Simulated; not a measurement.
Job for the program: SC-NEVPT2 on CASSCF(6,4)/cc-pV(D+d)Z on BClH2 (SMILES BCl), a point of a bond scan (R = 4.704 Å). Files ending in .json are basis or fitting sets from the Basis Set Exchange.

Input:
```yaml
crystal:
  periodic: [false, false, false]
  atoms:
    - {symbol: B, position_ang: [-0.01674942, -0.39900588, -1.11834023]}
    - {symbol: H, position_ang: [-1.06560248, -0.49000130, -1.66306445]}
    - {symbol: H, position_ang: [1.01635248, -0.68323555, -1.62530308]}
    - {symbol: Cl, position_ang: [0.04959709, 1.18150522, 3.31154224]}
basis:
  gaussian:
    orbitals: cc-pV_D+d_Z.json
    pivot_positions_ang: [[-0.01674942, -0.39900588, -1.11834023], [-1.06560248, -0.49000130, -1.66306445], [1.01635248, -0.68323555, -1.62530308], [0.04959709, 1.18150522, 3.31154224]]
magnetization: {spin_polarized: false}
correlation: {method: sc_nevpt2, electrons: outside_noble_gas, active_space: {window: {electrons: 6, orbitals: 4}}}
output: {orbitals: {seedname: ./end}}
```

It printed:

```
WARN dft: RAYON_NUM_THREADS=1 ignored (pool sized by the plan → 1); use --threads N
Functional definition: HF
integrals: 0.01 GiB planned
502 factors; integrals over basis functions are off by at most 3.4e-4 eV
mean field: 0.07 GiB planned
mean field evaluation 1: about -13197.7895 eV, gradient 2.4e1 eV
mean field evaluation 2: about -13197.7893 eV, gradient 2.4e1 eV
mean field evaluation 4: about -13199.3045 eV, gradient 1.4e1 eV
mean field evaluation 8: about -13200.4663 eV, gradient 7.9e-1 eV
mean field evaluation 16: about -13196.7419 eV, gradient 2.4e1 eV
mean field -13200.48222215 eV, -485.1087740558 hartree, gradient 2.2e-6 eV, S^2 0.000000; 2 other end points of the search recorded, 0 dependent functions left out; unrestricted orbitals would lower it
reference -13200.48222215 eV, -485.1087740558 hartree; 12, 12 occupied and 35, 35 virtual orbitals, 502 factors
configuration interaction: 0.09 GiB planned
configuration interaction: 0.00 GiB planned
state -13203.49350554 eV, -485.2194366793 hartree
state -13203.49350554 eV, -485.2194366793 hartree; corrected -13208.45283923 eV, -485.4016888310 hartree
WARN: 2 active orbitals are nearly empty or full. The corrections depend on them more than the energy does, and are more stable in an active space without them
Total energy: -13208.45283923 eV, -485.4016888310 hartree
```

Self-consistency was reached.

Warnings raised: idle orbitals.

Cost: very roughly 3 core-seconds.
